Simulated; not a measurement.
Results of a calculation; reference values are marked as such.
Np+, 92 electrons, occupied as [Rn] 5f(up 2, down 2) 6d(up 0.5, down 0.5) 7s(up 0.5, down 0.5) (fractional occupations, a model configuration). Code: a radial shooting solver on a logarithmic mesh with Libxc functionals. Model: scalar-relativistic Kohn-Sham, PBE, spin-polarised, spherical densities, finite nucleus; Fermi nuclear charge, rms radius 5.7436 fm.

Unscreened Slater integrals over Kohn-Sham orbitals (cm^-1). They are taken over the spin-up orbitals.

| integral | value |
|---|---|
| F0(6d,6d) | 68260 |
| F2(6d,6d) | 35522 |
| F4(6d,6d) | 23378 |
| F0(6d,7s) | 58627 |
| G2(6d,7s) | 22997 |
| F0(6d,5f) | 84651 |
| F2(6d,5f) | 28191 |
| F4(6d,5f) | 15216 |
| G1(6d,5f) | 18395 |
| G3(6d,5f) | 13170 |
| G5(6d,5f) | 9751.0 |
| F0(6d,6p) | 81642 |
| F2(6d,6p) | 36846 |
| G1(6d,6p) | 38664 |
| G3(6d,6p) | 24140 |
| F0(7s,7s) | 53359 |
| F0(7s,5f) | 66813 |
| G3(7s,5f) | 4828.2 |
| F0(7s,6p) | 65121 |
| G1(7s,6p) | 6601.6 |
| F0(5f,5f) | 144410 |
| F2(5f,5f) | 70417 |
| F4(5f,5f) | 45452 |
| F6(5f,5f) | 33172 |
| F0(5f,6p) | 122070 |
| F2(5f,6p) | 55964 |
| G2(5f,6p) | 40073 |
| G4(5f,6p) | 29013 |
| F0(6p,6p) | 111230 |
| F2(6p,6p) | 60766 |

Derived for the open shells (J is the average intra-shell exchange parameter used in DFT+U). 5f: F4/F2 = 0.645, F6/F2 = 0.471, J = (286 F2 + 195 F4 + 250 F6)/6435 = 5796 cm^-1. 6d: Racah B = F2/49 - 5 F4/441 = 459.9 cm^-1, C = 35 F4/441 = 1855 cm^-1, C/B = 4.03, F4/F2 = 0.658, J = (F2 + F4)/14 = 4207 cm^-1.

The calculation behind this took 0.36 s (wall time) on one thread (processor not recorded).
